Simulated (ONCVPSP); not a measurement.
## francium (Fr) ONCV: all-electron and pseudo phase curves

- Element: Fr (Z = 87)
- Generator: ONCVPSP 4.0.1
- Type: optimised norm-conserving Vanderbilt (ONCV)
- Functional: PBE
- Relativity: scalar-relativistic
- Frozen core: [Xe] 4f14 5d10
- Valence charge: 9
- Reference configuration: 6s2 6p6 6d1
- Partial waves: 6s: rc 2.40 bohr, ncon 4, nbas 9, qcut 4.6 1/bohr, 2 projectors, debl 1.9 Ha; 6p: rc 2.25 bohr, ncon 4, nbas 7, qcut 2.9 1/bohr, 2 projectors, debl 1.4 Ha; 6d: rc 4.00 bohr, ncon 3, nbas 8, qcut 2.2 1/bohr, 3 projectors, debl 3.3 Ha
- Local potential: polynomial inside 2.15 bohr (lpopt 5, dvloc0 3 Ha)
- Core correction: polynomial model core, fcfact 0.65

The phase is arctan(r·R′/R) of the radial function R(r), unwrapped; energies in Ha, scanned from -3 to 5 Ha. A pole is an energy at which the radial function vanishes at the test radius. The pseudo phase is shifted by a multiple of π to meet the all-electron one at the reference energy, and phase errors are pseudo minus all-electron; the curves can meet again beyond the range given. Levels narrower than the energy grid can be missing from the lists of poles. Where the grid stepped over a known ghost or core level, its pole and its step of π were put in at the level’s energy.

| channel | radius (bohr) | reference energy (Ha) | poles, all-electron | poles, pseudo | unbroken range about the reference energy with phases within 0.05 rad | phase error 1 Ha above the reference energy (rad) |
| --- | --- | --- | --- | --- | --- | --- |
| s | 2.44 | -1.07 | -0.64, 4.23 | -0.64, 4.07 | the whole range | -0.000 |
| p | 2.28 | -0.47 | 0.74 | 0.74 | below 2.7 | -0.000 |
| d | 4.05 | -0.02 | -2.14, 0.29, 1.86, 4.28 | 0.52, 3.83 | -0.1 to 0.2 | +2.355 |

Phases in the p channel:

```tsv
E (Ha)	all-electron	pseudo
-2.98	1.298	1.297
-2.76	1.278	1.277
-2.54	1.252	1.251
-2.32	1.220	1.218
-2.10	1.177	1.175
-1.88	1.117	1.116
-1.66	1.029	1.028
-1.44	0.887	0.885
-1.22	0.632	0.631
-1.00	0.158	0.157
-0.78	-0.485	-0.485
-0.56	-0.944	-0.944
-0.34	-1.190	-1.190
-0.12	-1.331	-1.331
0.10	-1.420	-1.420
0.32	-1.484	-1.484
0.54	-1.533	-1.533
0.76	-1.573	-1.573
0.98	-1.609	-1.609
1.20	-1.643	-1.643
1.42	-1.678	-1.678
1.64	-1.715	-1.716
1.86	-1.758	-1.759
2.08	-1.812	-1.814
2.30	-1.884	-1.891
2.52	-1.992	-2.010
2.74	-2.176	-2.224
2.96	-2.531	-2.674
3.18	-3.173	-3.435
3.40	-3.797	-3.996
3.62	-4.133	-4.262
3.84	-4.307	-4.401
4.06	-4.409	-4.485
4.28	-4.475	-4.543
4.50	-4.522	-4.587
4.72	-4.557	-4.622
4.94	-4.585	-4.652
```

Time and hardware: the ONCVPSP run behind this took 8.1 s of wall time on one thread (processor not recorded).
